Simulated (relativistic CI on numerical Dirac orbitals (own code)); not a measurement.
## Forbidden lines of Db⁷³⁺

Calculated at this level of theory: Dirac-Coulomb-Breit CI, separate exchange-only KLI orbitals for each configuration, model QED (radiative potential, 1s self-energy scaled to tabulated hydrogen-like ionisation energies), unscaled Slater integrals (own radial code, finite nucleus).

CI space (outside the closed core [Ar] 3d10): 4s²4p², 4s²4p4d, 4s4p³, 4s²4d², 4s²4p4f, 4p⁴, 4s4p²4d, 4s²4f², 4s4p²4f, 4p²4d², 4s²4d4f, 4s4p4d², 4p³4d, 4p²4f², 4s4p4d4f, 4p³4f, 4s4p4f², 4s²4d5s, 4s²4p5s, 4p²4d4f, 4s²4f5s, 4s²4p5p, 4s4p4d5s, 4p³5s, 4s²4p5d, 4s4p²5s, 4s4p4f5s, 4s²4p5f, 4s²4p5g, 4p²4d5s, 4s4p²5p, 4s²5s², 4p²4f5s, 4s4p²5d, 4s²4p6s, 4s4p²5f. Levels of other configurations are missing.

```csv
λ vac (Å),Lower,Upper,Type,A (s⁻¹),gf,Branching (%)
10.970,4s4p²4d ³D2 [11],4p²4d² ³P0 [151],E2,1.32e+10,2.39e-04,2.5
11.151,4s²4p² ³P0 [1],4s4p²4d ³D2 [11],E2,4.05e+09,3.78e-04,2.2
11.250,4s²4p² ¹D2 [3],4s4p²4d ³G4 [44],E2,3.45e+09,5.90e-04,2.4
18.408,4s²4p² ³P1 [2],4s²4p² ¹S0 [15],M1,2.44e+09,1.24e-04,32.9
18.592,4s²4p² ¹D2 [3],4s²4p² ¹S0 [15],E2,8.03e+08,4.16e-05,10.8
18.846,4s²4p² ³P1 [2],4s²4p² ³P2 [14],M1,1.14e+09,3.04e-04,9.5
18.995,4s²4p² ³P0 [1],4s²4p² ¹D2 [3],E2,2.89e+08,7.83e-05,100.0
19.039,4s²4p² ¹D2 [3],4s²4p² ³P2 [14],E2,4.83e+08,1.31e-04,4.0
19.039,4s²4p² ¹D2 [3],4s²4p² ³P2 [14],M1,1.14e+09,3.08e-04,9.5
19.191,4s²4p² ³P0 [1],4s²4p² ³P1 [2],M1,1.50e+09,2.49e-04,100.0
19.411,4s²4p4d ³P°2 [8],4s²4p4d ³F°4 [34],E2,2.05e+08,1.04e-04,4.9
19.473,4s²4p4d ³F°3 [9],4s²4p4d ³F°4 [34],E2,1.14e+08,5.81e-05,2.7
19.473,4s²4p4d ³F°3 [9],4s²4p4d ³F°4 [34],M1,1.14e+09,5.86e-04,27.6
```

Terms are leading LS components. Brackets give the number of a level in order of energy, since labels repeat. The list gives strong lines, with weight on those to low levels, among the lowest 400 of 1751 levels, so that lines to higher ones, which can be the strongest, are missing. Levels whose partners in the same complex of configurations lie outside the list can be far off, and so can their lines. Rates are taken at the computed energies, electric ones in the length gauge.

At this charge energies of transitions that change n are usually good to better than 1 %, and those within a shell (Δn = 0) to a few per cent.

LS names give the leading component of a level, which can be under half, so a name can repeat, a term be missing and a line seem to break the LS rules.

Time and hardware: the calculation behind this took 2.7 s of wall time on one thread (processor not recorded).
